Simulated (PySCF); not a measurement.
Molecule: `N1=COC=C1Br`, C3H2BrNO.

Bonds (- single, = double, # triple, : aromatic): Br1-C2, C2:C3, C3:O4, O4:C5, C5:N6, N6:C2. C3 carries H7; C5 carries H8.

Frames of a GFN2-xTB Langevin trajectory at 400 K; GIAO PBE0/pcSseg-1 shieldings in PySCF 2.14.0 with density-fitted response routines, gas phase, non-relativistic; equivalent atoms averaged within each frame.

Referencing at the same level of theory: 79Br (σ = 2622.05 ppm) vs HBr; 13C (σ = 186.93 ppm) and 1H (σ = 31.72 ppm) against TMS; H2O for 17O (σ = 336.08 ppm); NH3 for 15N (σ = 267.73 ppm). The references are static minima.

How do the shifts (ppm) fluctuate along the trajectory?

Answers


```
         time (fs)  Br1     C5     C2     C3     O4     N6    H7    H8
optimised geometry  435  154.3  142.6  144.1  331.1  307.7  7.80  7.72
               250  505  147.7  147.3  146.7  327.3  303.4  8.69  6.93
               425  373  146.8  145.5  155.9  331.3  288.4  8.09  7.99
               625  362  158.2  143.8  149.2  336.8  321.7  8.20  7.75
               800  476  158.3  151.4  155.6  345.6  303.5  9.20  7.46
              1000  612  162.1  144.8  133.0  340.9  328.3  7.59  8.70
    mean of frames  466  154.6  146.6  148.1  336.4  309.1  8.35  7.77
standard deviation  103    6.9    3.0    9.3    7.3   16.0  0.61  0.66
```

5 frames give an uncertainty of the mean of about the standard deviation over 2.2 at best, since frames this close in time may not be independent; classical motion lacks zero-point vibration, and the reference would need the same averaging.

Timing: 6 timed runs behind this (PBE0/pcSseg-1 NMR shielding; inputs of 8 atoms) took 15 to 20 s of wall time each (median 19 s), on one thread of Arm Neoverse N1 or Intel Xeon Platinum 8488C. The hosts were shared, so the times are rough.
